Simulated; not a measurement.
Question: Sg I, configuration [Rn] 5f14 6d4 7s2. Method: scalar-relativistic Kohn-Sham, LDA (Slater exchange, VWN5 correlation), spin-polarised, spherical densities, point nucleus; open shells are filled with parallel spins first (spin-orbit coupling, left out, can overturn this in heavy ions); hard spherical wall at 15 bohr; computed with a radial shooting solver on a logarithmic mesh with Libxc functionals. Some entries of the table are withheld. Estimate them.

| orbital | occ. | eigenvalue (hartree) | r(max) (bohr) | <r> (bohr) |
|---|---|---|---|---|
| 1s down | 1 | -6115.543 | 0.006031 | 0.01082 |
| 1s up | 1 | -6115.543 | 0.006031 | 0.01082 |
| 2s up | 1 | -1212.280 | 0.03798 | 0.04542 |
| 2s down | 1 | -1212.277 | 0.03798 | 0.04542 |
| 2p up | 3 | -940.5107 | 0.03434 | 0.04467 |
| 2p down | 3 | -940.5083 | 0.03434 | 0.04467 |
| 3s up | 1 | -319.4292 | 0.1091 | 0.1181 |
| 3s down | 1 | -319.4282 | 0.1091 | 0.1181 |
| 3p up | 3 | -246.4021 | 0.1162 | 0.1263 |
| 3p down | 3 | -246.4011 | 0.1162 | 0.1263 |
| 3d up | 5 | -197.6563 | 0.09577 | 0.1160 |
| 3d down | 5 | -197.6545 | 0.09577 | 0.1160 |
| 4s up | 1 | -88.08621 | 0.2418 | 0.2525 |
| 4s down | 1 | -88.08403 | 0.2418 | 0.2525 |
| 4p up | 3 | -64.44438 | 0.2669 | 0.2798 |
| 4p down | 3 | -64.44226 | 0.2669 | 0.2798 |
| 4d up | 5 | -45.88195 | 0.2693 | 0.2888 |
| 4d down | 5 | -45.87950 | 0.2694 | 0.2888 |
| 4f up | 7 | -27.84313 | 0.2281 | 0.2763 |
| 4f down | 7 | -27.84087 | 0.2281 | 0.2763 |
| 5s up | 1 | -21.38904 | 0.4860 | 0.5043 |
| 5s down | 1 | -21.38434 | 0.4860 | 0.5043 |
| 5p up | 3 | -13.64948 | 0.5515 | 0.5793 |
| 5p down | 3 | -13.64509 | 0.5515 | 0.5793 |
| 5d up | 5 | -7.08450 | 0.6105 | 0.6618 |
| 5d down | 5 | -7.07945 | 0.6105 | 0.6616 |
| 6s up | 1 | -3.36648 | 0.9954 | 1.079 |
| 6s down | 1 | -3.33952 | 0.9935 | 1.075 |
| 6p up | 3 | -1.50308 | 1.221 | 1.376 |
| 6p down | 3 | -1.45240 | 1.215 | 1.366 |
| 5f up | 7 | -1.08844 | 0.7042 | 0.8663 |
| 5f down | 7 | -1.07393 | 0.7036 | 0.8605 |
| 7s up | 1 | -0.28139 | 2.497 | 2.930 |
| 7s down | 1 | -0.22403 | 2.550 | 3.070 |
| 6d up | 4 | -0.16506 | (1) | 2.321 |
| 6d down | 0 | -0.09926 | (2) | 2.455 |
| 7p up | 0 | -0.05406 | 3.813 | 4.724 |
| 7p down | 0 | -0.03174 | 4.195 | 5.264 |
| 7d up | 0 | 0.04961 | 8.790 | 8.699 |
| 7d down | 0 | 0.05300 | 9.102 | 8.875 |
| 6f up | 0 | 0.08942 | 9.999 | (3) |
| 6f down | 0 | 0.09055 | 10.07 | (4) |

Answer: 
(1) 6d up r(max) (bohr): 1.747
(2) 6d down r(max) (bohr): 1.737
(3) 6f up <r> (bohr): 9.560
(4) 6f down <r> (bohr): 9.655

The run behind this took 0.58 s on one thread (processor not recorded).
